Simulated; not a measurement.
Results of a calculation; reference values are marked as such.
Hs, configuration [Rn] 5f14 6d6 7s2.

Level of theory: scalar-relativistic Kohn-Sham, Slater X-alpha with alpha = 0.74, spin-unpolarised, spherical densities, point nucleus (a radial shooting solver on a logarithmic mesh with Libxc functionals).

Energy parts (Ry):
total: -85320.1591
kinetic: 111006.5029
electron-nucleus: -225724.9877
Hartree: 30745.1189
exchange: -1346.7932

Orbitals (lengths in bohr, moments of r in powers of bohr; <r^-3> diverges for s and p1/2; r(max) is where P^2 peaks; r(90%) holds 90 % of the orbital's charge):
orbital	occ.	eigenvalue (Ry)	<r>	r(90%)	r(max)	<r^-3>
1s	2	-12876.09	0.01044	0.0198	0.005747	-
2s	2	-2576.748	0.04386	0.0693	0.03662	-
2p	6	-1974.362	0.04357	0.0717	0.03346	97810
3s	2	-683.2237	0.1142	0.168	0.1055	-
3p	6	-521.8612	0.1231	0.184	0.1133	25360
3d	10	-418.5345	0.1132	0.175	0.09352	2343
4s	2	-190.8044	0.2440	0.349	0.2339	-
4p	6	-138.5956	0.2718	0.391	0.2596	7243
4d	10	-99.23179	0.2805	0.413	0.2621	627.7
4f	14	-61.54391	0.2674	0.407	0.2215	147.1
5s	2	-47.39849	0.4850	0.682	0.4684	-
5p	6	-30.20597	0.5591	0.792	0.5338	2014
5d	10	-16.12729	0.6354	0.918	0.5893	151.3
6s	2	-7.80941	1.018	1.44	0.9471	-
6p	6	-3.47870	1.289	1.85	1.156	360.0
5f	14	-3.21273	0.7976	1.22	0.6677	23.68
7s	2	-0.54920	2.758	4.07	2.326	-
6d	6	-0.36202	2.071	3.24	1.585	12.45

The highest occupied level is 6d at -4.925 eV. Summed over all electrons, <r^2> = 82.15 bohr^2, which gives a Langevin (diamagnetic) susceptibility term of -65.1 x 10^-6 cm^3/mol. For comparison, the ionisation energy in NIST's Atomic Spectra Database is 7.6 eV (semi-empirical). In exact Kohn-Sham theory the highest level is minus the ionisation energy, but local and semilocal functionals leave it too shallow, through self-interaction and a potential that decays too fast; potentials with the right tail come closer. The density falls to 0.001 e/bohr^3 at r = 4.60 bohr.

Beside tabulated values, note that spin-unpolarised runs miss the spin-polarisation part of the exchange energy of open shells, and scalar-relativistic runs lack spin-orbit coupling.

Timing: the run behind this took 0.23 s on one thread (processor not recorded).
